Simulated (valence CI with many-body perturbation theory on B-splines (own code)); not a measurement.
# Basis-set convergence for Mc

Calculated by relativistic CI+MBPT: five valence electrons over a frozen Dirac-Fock core [Rn] 5f14 6d10, radial functions for each j: 9 s, 9 p, 8 d, 6 f, 3 g, 1 h, with the one-electron correlation potential Σ1 (screened to all orders), the two-electron term Σ2, the three-electron term Σ3, Breit, model QED; selected single and double excitations, second order for the rest, scaled by the run's own slope (own B-spline code, finite nucleus).

Mean errors against measured p-block spectra of neutral and singly charged atoms are about 60 cm⁻¹ for light ones, 150 cm⁻¹ for heavy ones and 200 to 350 for 6p and 7p shells, the worst levels three or four times that.

The reference run has the lowest level (7s^2 7p1/2^2 7p3/2) J=3/2 and an ionisation energy of 5.30068 eV. Its largest variational space holds 20000 state functions.

Levels are named by their leading jj configuration (3d3/2^4 stands for four electrons in 3d with j = 3/2), which in mixed levels can hold well under half, so a name can repeat and another be missing.

Changed runs:
A. basis 6 s, 6 p, 5 d, 3 f, 1 g
B. basis 5 s, 5 p, 4 d, 2 f

Excitation energies of the reference run in cm⁻¹, and shifts in cm⁻¹:

```
                     Level  Reference         A         B
   (7s^2 7p1/2^2 8s) J=1/2      16751       -77      -391
(7s^2 7p1/2^2 8p1/2) J=1/2      25022      -158      -413
(7s^2 7p1/2^2 8p3/2) J=3/2      28638      -130      -435
(7s^2 7p1/2^2 7d3/2) J=3/2      29613      -147      -330
(7s^2 7p1/2^2 7d5/2) J=5/2      30084      -151      -369
   (7s^2 7p1/2^2 9s) J=1/2      30973     -1078      -138
(7s^2 7p1/2^2 9p1/2) J=1/2      33643      -923      -154
(7s^2 7p1/2^2 9p3/2) J=3/2      34943      -827          
(7s^2 7p1/2^2 8d3/2) J=3/2      35503                    
(7s^2 7p1/2^2 8d5/2) J=5/2      35730                    
(6f7/2 7s^2 7p1/2^2) J=7/2      35847                    
(6f5/2 7s^2 7p1/2^2) J=5/2      35849                    
    Ionisation energy (eV)    5.30068  -0.02006  -0.06196
```

A blank means that the level has no clear partner in that run.

Time and hardware: 3 timed runs behind this took 1.7 to 3 min of wall time each, on one thread of Arm Neoverse V2. The hosts were shared, so the times are rough.
